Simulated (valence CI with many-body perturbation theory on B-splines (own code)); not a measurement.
## Energy levels of Ds LX

Method: relativistic CI+MBPT: five valence electrons over a frozen Dirac-Fock core [Kr] 4d10, a basis of 7 s, 7 p, 7 d, 7 f, 4 g, 2 h functions for each j, with the one-electron correlation potential Σ1, the two-electron term Σ2, the three-electron term Σ3, Breit, model QED; selected CI, second order for the rest, scaled by the run's own slope (own B-spline code, finite nucleus).

No measured spectrum was set against this ion. As an estimate, large intervals hold to a few tenths of a per cent, small ones and those within an open d or f shell to about a per cent. Among the levels kept, up to 960 cm⁻¹ of a level comes from second order outside the variational space, and about a tenth of that is noise between levels of different J, which matters for small intervals. Only levels of the ground parity were solved; by the run's estimate the other parity begins above the list, which can be wrong where configurations are misplaced. The start configuration was taken from a lighter ion of the sequence.

Levels 46 to 90 of 192, with energies above the lowest level, (4f5/2^5) J=5/2. "Leading %" is the weight of the configuration and term that name the level; weights of strongly mixed levels are sums over their largest components and can fall short. In the jj column 3d3/2^4 stands for four electrons in 3d with j = 3/2. Lifetimes count E1, E2, E3, M1 and M2 decay at the calculated energies, and are blank where another channel may lead or the interval is too uncertain; long ones can be off by a factor of two.

```tsv
No.	Configuration	Term	J	E (eV)	Leading %	Lifetime	Leading jj	Second component
46	4f5	2H°	11/2	90.20	39		4f5/2^3 4f7/2^2 (97 %)	25 % 4f5 4H°
47	4f5	2G°	9/2	90.71	29	9.38 μs	4f5/2^3 4f7/2^2 (93 %)	21 % 4f5 2H°
48	4f5	2F°	7/2	90.93	25	1.89 μs	4f5/2^3 4f7/2^2 (95 %)	24 % 4f5 4G°
49	4f5	2D°	5/2	90.94	36	4.19 μs	4f5/2^3 4f7/2^2 (98 %)	26 % 4f5 4F°
50	4f5	2I°	13/2	91.00	29	4.07 μs	4f5/2^3 4f7/2^2 (97 %)	26 % 4f5 2K°
51	4f5	4P°	1/2	95.05	47	1.19 μs	4f5/2^3 4f7/2^2 (99 %)	38 % 4f5 4D°
52	4f5	4F°	3/2	96.03	32	1.05 μs	4f5/2^3 4f7/2^2 (96 %)	28 % 4f5 4D°
53	4f5	4I°	9/2	97.01	23	1.37 μs	4f5/2^3 4f7/2^2 (94 %)	18 % 4f5 2H°
54	4f5	6P°	7/2	97.46	33	2.10 μs	4f5/2^3 4f7/2^2 (90 %)	21 % 4f5 2G°
55	4f5	4I°	13/2	97.87	30		4f5/2^3 4f7/2^2 (96 %)	21 % 4f5 2I°
56	4f5	2L°	17/2	99.93	41	22.7 μs	4f5/2^3 4f7/2^2 (96 %)	33 % 4f5 4K°
57	4f5	2H°	11/2	100.63	31		4f5/2^3 4f7/2^2 (93 %)	24 % 4f5 2I°
58	4f5	2H°	9/2	102.10	32		4f5/2^3 4f7/2^2 (96 %)	25 % 4f5 2G°
59	4f5	2K°	15/2	104.08	36		4f5/2^3 4f7/2^2 (91 %)	26 % 4f5 4I°
60	4f5	2I°	13/2	105.60	42		4f5/2^3 4f7/2^2 (94 %)	31 % 4f5 2K°
61	4f5	2H°	11/2	105.66	35		4f5/2^3 4f7/2^2 (96 %)	24 % 4f5 4H°
62	4f5	4F°	9/2	106.10	28		4f5/2^3 4f7/2^2 (96 %)	24 % 4f5 4G°
63	4f5	4D°	5/2	106.11	35		4f5/2^3 4f7/2^2 (92 %)	19 % 4f5 2F°
64	4f5	2F°	7/2	106.16	38		4f5/2^3 4f7/2^2 (92 %)	24 % 4f5 4F°
65	4f5	4F°	5/2	107.74	33		4f5/2^3 4f7/2^2 (91 %)	24 % 4f5 2F°
66	4f5	2P°	3/2	109.30	33		4f5/2^3 4f7/2^2 (89 %)	25 % 4f5 4D°
67	4f5	2P°	1/2	111.82	43		4f5/2^3 4f7/2^2 (87 %)	42 % 4f5 4D°
68	4f5	6H°	11/2	112.00	34	571 ns	4f5/2^2 4f7/2^3 (94 %)	32 % 4f5 4I°
69	4f5	6H°	15/2	112.17	36	788 ns	4f5/2^2 4f7/2^3 (95 %)	24 % 4f5 4M°
70	4f5	6H°	13/2	113.19	40	768 ns	4f5/2^2 4f7/2^3 (92 %)	19 % 4f5 2K°
71	4f5	2G°	7/2	113.36	33		4f5/2^3 4f7/2^2 (83 %)	32 % 4f5 2F°
72	4f5	6F°	7/2	114.85	26	551 ns	4f5/2^2 4f7/2^3 (92 %)	25 % 4f5 4H°
73	4f5	4F°	5/2	114.94	36	588 ns	4f5/2^2 4f7/2^3 (97 %)	27 % 4f5 4G°
74	4f5	2G°	9/2	115.31	28	1.18 μs	4f5/2^2 4f7/2^3 (59 %)	17 % 4f5 4G°
75	4f5	4K°	17/2	115.69	43	1.17 μs	4f5/2^2 4f7/2^3 (98 %)	36 % 4f5 4M°
76	4f5	2H°	9/2	116.05	28	1.49 μs	4f5/2^3 4f7/2^2 (51 %)	21 % 4f5 2G°
77	4f5	4M°	19/2	116.16	64	1.38 μs	4f5/2^2 4f7/2^3 (99 %)	23 % 4f5 2M°
78	4f5	4D°	3/2	117.08	36	638 ns	4f5/2^2 4f7/2^3 (94 %)	29 % 4f5 6F°
79	4f5	4M°	21/2	118.17	51	1.83 μs	4f5/2^2 4f7/2^3 (98 %)	47 % 4f5 2O°
80	4f5	4K°	15/2	118.21	53	1.26 μs	4f5/2^2 4f7/2^3 (98 %)	22 % 4f5 4L°
81	4f5	4G°	9/2	118.44	27	829 ns	4f5/2^2 4f7/2^3 (96 %)	25 % 4f5 4I°
82	4f5	4L°	19/2	118.69	49	1.57 μs	4f5/2^2 4f7/2^3 (99 %)	33 % 4f5 2N°
83	4f5	4P°	1/2	118.84	68	792 ns	4f5/2^2 4f7/2^3 (98 %)	19 % 4f5 4D°
84	4f5	6F°	11/2	119.95	31	992 ns	4f5/2^2 4f7/2^3 (90 %)	19 % 4f5 2H°
85	4f5	2M°	17/2	120.65	40	2.19 μs	4f5/2^2 4f7/2^3 (98 %)	36 % 4f5 2L°
86	4f5	4H°	13/2	120.78	38	1.14 μs	4f5/2^2 4f7/2^3 (97 %)	35 % 4f5 2K°
87	4f5	4G°	5/2	121.07	22	704 ns	4f5/2^2 4f7/2^3 (91 %)	18 % 4f5 2F°
88	4f5	4K°	11/2	121.36	24	994 ns	4f5/2^2 4f7/2^3 (97 %)	21 % 4f5 4H°
89	4f5	4D°	7/2	121.37	41	1.20 μs	4f5/2^2 4f7/2^3 (92 %)	29 % 4f5 4F°
90	4f5	2D°	3/2	122.73	47		4f5/2^3 4f7/2^2 (74 %)	20 % 4f5 4F°
```

Where two levels of one J and parity lie close, their mixing, g and order are uncertain.

Cost: the calculation behind this took 5.5 min (wall time) on one thread of Intel Xeon at 2.3 GHz. The host was shared with other jobs.
